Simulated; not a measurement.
A set of 12 reactions (hydrogenolysis), with CCSD(T)/CBS values in kJ/mol:

```tsv
reaction	ΔE
`[CH3][Zn][Se]C` + H₂ → `[CH3][ZnH]` + `C[SeH]`	93.7
`[OH][SnH]([F])[Br]` + H₂ → `[F][SnH2][Br]` + H₂O	10.1
`CCC(C)C(C)=O` + H₂ → `CCCC(C)=O` + CH₄	-60.1
`F[Si](F)([SiH3])[SiH3]` + H₂ → `F[SiH]([SiH3])[SiH3]` + H–F	119.8
`C[CH2][Al]([CH3])[SH]` + H₂ → `[CH3][AlH][SH]` + `CC`	-29.3
`[OH][SnH]([F])[Br]` + H₂ → `[OH][SnH2][F]` + HBr	91.3
`CCC(C)C(C)=O` + H₂ → `CC(=O)C(C)C` + CH₄	-62.9
`C[CH2][Al]([CH3])[SH]` + H₂ → `C[CH2][AlH][SH]` + CH₄	-21.8
`C[CH2][Al]([CH3])[SH]` + H₂ → `C[CH2][AlH][CH3]` + H₂S	112.1
`[OH][SnH]([F])[Br]` + H₂ → `[OH][SnH2][Br]` + H–F	40.8
`F[Si](F)([SiH3])[SiH3]` + H₂ → `F[SiH](F)[SiH3]` + SiH₄	-28.2
`CCC(C)C(C)=O` + H₂ → `CCC(C)=O` + `CC`	-54.8
```

Gas-phase electronic energies from the program, PBE0-D4/def2-TZVP geometries. CBS: MP2 limit from def2 TZ/QZ plus the TZ coupled-cluster correction, frozen cores. This one scheme is used for every species. DFT in def2-TZVPP. B3LYP here is the variant with VWN-RPA as its local correlation; programs differ in this. Elements past krypton have def2 core potentials. For Br, Se, Sn outer-core shells are correlated without core-valence functions, which leaves a few kJ/mol of doubt a bond. Scalar relativity is left out up to krypton. Each species was taken in one conformer, which may not be the lowest.

(1) Give the mean, mean absolute and largest difference (level minus CCSD(T)/CBS, kJ/mol) for: B3LYP-D4, ωB97X-V, ωB97M-V, B2PLYP, r2SCAN, PBE0, B3LYP, HF/def2-TZVPP, CCSD(T)/def2-TZVPP, HF/def2-QZVPP, MP2/def2-QZVPP, SCS-MP2/def2-QZVPP, HF/CBS(def2), MP2/CBS(def2). (Best estimate.)

The largest T1 diagnostic in the set is 0.014, for `[CH3][ZnH]` (customary mark 0.02).

CCSD(T)/CBS is a level of theory with its own doubt, and the functionals carry their triple-zeta basis error, so these figures describe this set and don't rank the functionals.

Results:

(1) The program gave:
```tsv
level	mean	mean absolute	largest
B3LYP-D4	-2.5	4.7	-10.0
ωB97X-V	-3.4	4.6	-13.7
ωB97M-V	-2.9	3.8	-12.4
B2PLYP	-6.2	7.3	-14.1
r2SCAN	0.2	4.6	8.9
PBE0	-8.4	9.0	-16.6
B3LYP	-11.1	12.0	-25.5
HF/def2-TZVPP	-21.4	21.5	-34.9
CCSD(T)/def2-TZVPP	-4.3	4.3	-12.9
HF/def2-QZVPP	-20.8	21.2	-34.8
MP2/def2-QZVPP	4.1	4.6	7.5
SCS-MP2/def2-QZVPP	-1.2	2.8	-9.7
HF/CBS(def2)	-20.7	21.2	-34.8
MP2/CBS(def2)	5.7	5.9	10.3
```

Wall-clock times of runs on species here (2 to 19 atoms): PBE0-D4/def2-TZVPP single point (26 runs), 0.05 to 8.5 s each on 2 to 4 threads, plus one NVIDIA H100 GPU for 3 of the runs; wB97X-V/def2-TZVPP single point (26 runs), 0.15 to 22 s each on 2 to 4 threads, plus one NVIDIA H100 GPU for 3 of the runs; MP2/def2-QZVPP single point (14 runs), 6.5 to 55 s each on 2 to 4 threads, plus one NVIDIA H100 GPU for 3 of the runs; PBE0-D4/def2-TZVP vibrational analysis (23 runs), 0.15 s to 6.4 min each on 2 to 4 threads. They ran on various AMD EPYC, Arm Neoverse and Intel Xeon processors (where recorded). Some hosts and some GPUs were shared, so the times are rough. The program was a development build.
